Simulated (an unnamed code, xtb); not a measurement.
PBE against PBE0 for [H7O7Si2]+, multiplicity 1. Each level is taken at its own relaxed geometries (xtb for GFN2-xTB; the unnamed code for the rest; where no basis is named, def2-SVP; DFT functionals carry a dispersion term only where D3 is named).

The structure compared is the lowest at PBE0 among those that both levels reach and that pass the checks made (modes over 15 cm⁻¹, clear bonding, no singlet with degenerate open orbitals and, where defined, T1 under 0.022 for singlets or 0.03 for open shells and <S²> within 0.1 of the pure value). Its geometry at PBE0:

```xyz
16

O      1.0442     1.4299    -2.2630
Si     0.4905     0.1180    -1.5048
O      0.8864    -1.2320    -2.2988
O     -1.2135     0.0720    -1.3568
O      0.8537     0.0835     0.1069
Si     0.1416    -0.0789     1.5618
O     -0.0052     1.2636     2.4427
O      0.6248    -1.3359     2.4413
O     -1.5127    -0.3092     0.9929
H      1.1276     2.2969    -1.8541
H      1.6356    -1.2497    -2.9045
H     -1.7550    -0.1747    -2.1197
H      0.5073     1.4022     3.2473
H      1.0243    -2.1324     2.0761
H     -2.2630    -0.0012     1.5246
H     -1.5869    -0.1520    -0.0918
```
Charge +1, spin multiplicity 1.

At PBE another end (one proton shared between two O atoms, O···H 1.21 Å; C2) lies 0.5 kcal/mol lower; it is left out because it fails a check (borderline bonding).

```json
[
 {"quantity": "O[Si](O)(O)O[Si](O)(O)[OH2+] (C1) above O[Si](O)(O)O[Si](O)(O)[OH2+] (C1) [another conformation, sorted bond angles differing by up to 9°; O–Si–O–Si torsions 24/30/86/122/139/153° against 2/6/105/119/126°] (kcal/mol)", "GFN2-xTB": "-", "PBE": "10.7", "PBE0": "11.0", "PBE − PBE0": "-0.3"},
 {"quantity": "O[Si](O)(O)O[Si](O)(O)[OH2+] (C1) above O[Si](O)(O)O[Si](O)(O)[OH2+] (C1) [another conformation, O–Si–O–Si torsions 17/19/87/100/127/137° against 2/6/105/119/126°] (kcal/mol)", "GFN2-xTB": "1.1", "PBE": "0.0", "PBE0": "0.6", "PBE − PBE0": "-0.6"},
 {"quantity": "shortest O–H bond (Å)", "GFN2-xTB": "0.954", "PBE": "0.974", "PBE0": "0.962", "PBE − PBE0": "+0.012"},
 {"quantity": "longest O–H bond (Å)", "GFN2-xTB": "1.021", "PBE": "1.134", "PBE0": "1.099", "PBE − PBE0": "+0.036"},
 {"quantity": "shortest O–Si bond (Å)", "GFN2-xTB": "1.586", "PBE": "1.626", "PBE0": "1.608", "PBE − PBE0": "+0.018"},
 {"quantity": "longest O–Si bond (Å)", "GFN2-xTB": "1.785", "PBE": "1.780", "PBE0": "1.765", "PBE − PBE0": "+0.016"},
 {"quantity": "highest mode (cm⁻¹)", "GFN2-xTB": "3657", "PBE": "3770", "PBE0": "3937", "PBE − PBE0": "-167"},
 {"quantity": "harmonic zero-point energy (kcal/mol)", "GFN2-xTB": "61.58", "PBE": "62.48", "PBE0": "64.90", "PBE − PBE0": "-2.42"}
]
```

A dash: that level gave no like point that passes the checks.

Energy differences are electronic, without zero-point terms. The ab initio and DFT runs are restricted. PBE started from a stationary point reached with GFN2-xTB; PBE0 started from a stationary point reached with GFN2-xTB. Only some starts were tried; other isomers or loose complexes may lie lower. Modes are matched by rank, not by symmetry. 

PBE0 is itself an approximate functional, so these are differences between two approximations. Differences are taken before rounding.
Bonds are judged by distance (1.2 times the sum of covalent radii, 1.32 for bridging hydrogen, 1.5 where pieces are held stiffly; atoms across a flat four-ring of two O, N, S or halogen bridges, and doubly bridged s-block atoms, are not joined).
